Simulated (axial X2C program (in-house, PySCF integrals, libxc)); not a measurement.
**Curves of McF⁻ by EOM-EA-CCSD**

Computed with an in-house all-electron X2C program for linear molecules (integrals from PySCF): two-component X2C with atomic mean-field Coulomb and Gaunt terms, Gaussian nuclei, basis Mc dyall-acv3z, F dyall-av3z with contracted cores.

Energies in eV from the lowest point of the lowest state; states are followed by energy order within each Ω. Reference: McF, 12 electrons correlated in 92 virtual spinors with an MP2 remainder; levels at this size can be off by some tenths of an eV. Masses 290.000 and 18.998 u.

```json
{"R (Å)": "2.122", "(1)Ω=3/2": "0.5568", "(1)Ω=1/2": "0.7205"}
{"R (Å)": "2.215", "(1)Ω=3/2": "0.2628", "(1)Ω=1/2": "0.4246"}
{"R (Å)": "2.307", "(1)Ω=3/2": "0.0973", "(1)Ω=1/2": "0.2600"}
{"R (Å)": "2.411", "(1)Ω=3/2": "0.0135", "(1)Ω=1/2": "0.1790"}
{"R (Å)": "2.515", "(1)Ω=3/2": "0.0000", "(1)Ω=1/2": "0.1686"}
{"R (Å)": "2.653", "(1)Ω=3/2": "0.0462", "(1)Ω=1/2": "0.2174"}
```

T1 of the reference reaches 0.024 (Lee–Taylor). Curves followed by order can swap character. Number of frozen shells: Mc 6 s, 5 p, 4 d, 2 f; F 1 s. Roots with under 60 % one-particle weight at any point are counted in the labels but not shown, and the list ends where the roots sought for some Ω run out; states that need a further excitation are missing and may lie low or lowest. Curves with a minimum but no constants failed the fit check.

Run times: 7 timed runs behind this (inputs of 2 atoms) took 20 s to 3.2 min of wall time each (median 22 s), on one thread of Arm Neoverse N1. The hosts were shared, so the times are rough.
